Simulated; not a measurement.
Cost and result up the ladder for cis-Ni(CN)2(CO)2 (NiC4N2O2) (9 atoms). Charge 0, multiplicity 1. Geometry: B3LYP-D4/def2-SVP.

```xyz
9

C     0.791   -1.588   -0.060
C     0.174    0.052    1.766
C    -0.842    1.713    0.155
C    -0.147   -0.138   -1.904
N     1.304   -2.629   -0.145
N     0.267    0.128    2.924
Ni   -0.042    0.067   -0.075
O    -1.322    2.714    0.357
O    -0.183   -0.319   -3.018
```

The program on 4 threads of Intel Xeon 6975P-C on a shared host. Times are rough, and most runs start from the orbitals of an earlier one. No level here is sound enough to serve as a yardstick. Binding counts from free atoms at the same level (C triplet, N quartet, Ni triplet, O triplet; other spins of the atoms weren't run), without zero-point energy or a counterpoise term.

LC-ωPBE has ω = 0.4 bohr⁻¹. No other spin state of charge 0 was run. Another isomer (singlet) lies 0.22 eV lower at PBE0-D4/def2-TZVP; other spin states weren't run for this one.

Run but left out: BHLYP-D4/def2-TZVP (restricted singlet, unstable in another Hartree–Fock run and untested here); MP2/def2-TZVP, CCSD(T)/def2-SVP (restricted singlet, unstable towards broken spin symmetry).

| level | functions | wall time | binding energy per atom (eV) | remarks |
| --- | --- | --- | --- | --- |
| PBE-D4/def2-SVP | 143 | 0.85 s | 5.94 | restricted SCF unstable in HF |
| PBE0-D4/def2-SVP | 143 | 1.4 s | 5.45 | restricted SCF unstable in HF |
| PBE-D4/def2-TZVP (with forces) | 293 | 2.5 s | 5.79 | restricted SCF unstable in HF |
| LC-ωPBE/def2-TZVP | 293 | 2.9 s | 5.36 | restricted SCF unstable in HF |
| r2SCAN-D4/def2-TZVP | 293 | 3.4 s | 5.44 | restricted SCF unstable in HF |
| PBE0-D4/def2-TZVP | 293 | 4.8 s | 5.35 | restricted SCF unstable in HF |
| ωB97X-V/def2-TZVP | 293 | 7.5 s | 5.34 | restricted SCF unstable in HF |
